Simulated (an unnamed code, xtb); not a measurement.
**Two structures of C2H8CaSi**

We compare I, `C[SiH2][Ca][CH3]`, a singlet, with II, a singlet given by its coordinates. Both are isolated molecules in the gas phase, relaxed with B3LYP/6-31G*.

I (Å):

```xyz
12

C     0.7237   -1.7486   -1.0018
C    -2.4227   -1.1415    3.4760
Ca   -2.3155   -0.0083    1.4109
Si   -0.6145   -0.3641   -0.9991
H     0.2668   -2.7346   -0.8552
H     1.2789   -1.7716   -1.9463
H     1.4455   -1.5968   -0.1902
H    -1.4286   -0.6043   -2.2505
H     0.1282    0.8987   -1.3734
H    -2.0757   -2.1811    3.3373
H    -1.7565   -0.7101    4.2434
H    -3.4136   -1.2195    3.9544
```

II (Å):

```csv
atom,x (Å),y (Å),z (Å)
C,-1.6980,-1.7610,0.9907
C,-0.4837,0.7234,-0.7987
Ca,1.9227,0.4858,-0.8806
Si,-0.6810,-1.0670,-0.4467
H,-1.4458,-1.2558,1.9306
H,-1.5239,-2.8351,1.1238
H,-2.7679,-1.6069,0.8077
H,0.7752,-1.5314,-0.1109
H,-0.9469,-1.8538,-1.6908
H,-1.1116,1.0592,-1.6314
H,-0.7047,1.3580,0.0747
H,3.5814,1.6071,-0.5023
```

Close contacts (Å): C1–Si4 1.89, C2–Ca3 2.42, C2–Si4 1.84, Ca3–Si4 3.06, C1–H5 1.10, C1–H6 1.10, C1–H7 1.10, C2–H10 1.10, C2–H11 1.10, Ca3–H8 2.45, Ca3–H12 2.04, Si4–H8 1.56, Si4–H9 1.50.

Q: Which of the two would you expect CCSD(T)/def2-SVP + ΔMP2/def2-TZVPP electronic energies to favour?

A: Structure II; the calculation gives E(II) − E(I) = −0.251 eV.

The same difference at several levels:

| level | geometry | E(II) − E(I) (eV) | departure from the last row (eV) | job, with rough time for the two |
| --- | --- | --- | --- | --- |
| B3LYP/6-31G* | B3LYP/6-31G* | −0.133 | +0.118 | optimisation, 2.2 min |
| HF/def2-SVP | B3LYP/6-31G* | −0.175 | +0.076 | part of the CCSD(T) run |
| MP2/def2-SVP | B3LYP/6-31G* | −0.244 | +0.007 | part of the CCSD(T) run |
| CCSD(T)/def2-SVP | B3LYP/6-31G* | −0.170 | +0.081 | single point |
| CCSD(T)/def2-SVP + ΔMP2/def2-TZVPP | B3LYP/6-31G* | −0.251 |  | single point, 35 s |

The levels shown agree on the order. The largest departure from CCSD(T)/def2-SVP + ΔMP2/def2-TZVPP is that of B3LYP/6-31G*, 0.118 eV. A small imaginary or near-zero mode remains, so no thermal terms are given. Levels run at GFN2-xTB geometries aren't shown. The last row adds to CCSD(T) the change of the MP2 difference between the two basis sets, here −0.081 eV.

The correlated steps freeze 12 core orbitals; the last core shell of Ca is correlated, in a basis made for valence electrons. Codes used: unnamed code; the last row on 2 threads of Arm Neoverse V2 on a shared host.

Timing: 12 timed runs behind this (inputs of 12 atoms), on 2 threads of Arm Neoverse V2. The machines were shared, so the times are rough. The unnamed code was a development build.
